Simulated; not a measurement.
Values are calculated unless marked as measured or tabulated.
Isoelectronic series with 30 electrons, all held in the configuration [Ar] 3d10 4s2, which need not be the ground one along the series. Code: a radial shooting solver on a logarithmic mesh with Libxc functionals. Model: Dirac Kohn-Sham, LDA (Slater exchange, Perdew-Wang correlation), spin-unpolarised, spherical densities, finite nucleus; Fermi nuclear charge, rms radius of each element as measured or else 0.836 A^(1/3) + 0.57 fm. Total energies (hartree) and orbital eigenvalues (hartree):

| ion | E (hartree) | 4s1/2 | 3d5/2 | 3d3/2 | 3p3/2 |
|---|---|---|---|---|---|
| Bh77+ | -35832.7358 | -258.0401 | -388.7349 | -403.0474 | -425.8171 |
| Hs78+ | -36689.7118 | -265.3014 | -398.1444 | -413.0903 | -436.1665 |
| Mt79+ | -37562.3815 | -272.7070 | -407.6669 | -423.2677 | -446.6521 |
| Ds80+ | -38452.8810 | -280.2717 | -417.3014 | -433.5789 | -457.2733 |
| Rg81+ | -39362.2392 | -288.0030 | -427.0476 | -444.0242 | -468.0302 |
| Cn82+ | -40289.7140 | -295.8965 | -436.9064 | -454.6051 | -478.9243 |
| Fl84+ | -42203.2617 | -312.2007 | -456.9604 | -476.1742 | -501.1253 |
| Mc85+ | -43191.2711 | -320.6256 | -467.1553 | -487.1631 | -512.4327 |
| Lv86+ | -44199.9131 | -329.2314 | -477.4628 | -498.2898 | -523.8797 |
| Ts87+ | -45231.3396 | -338.0332 | -487.8821 | -509.5540 | -535.4658 |
| Og88+ | -46285.8876 | -347.0334 | -498.4135 | -520.9564 | -547.1920 |

Run times: 11 timed runs behind this needed 0.06 to 2.7 s of wall time each (median 0.06 s), on one thread of Arm Neoverse V2. The hosts were shared with other jobs, which can slow a run.
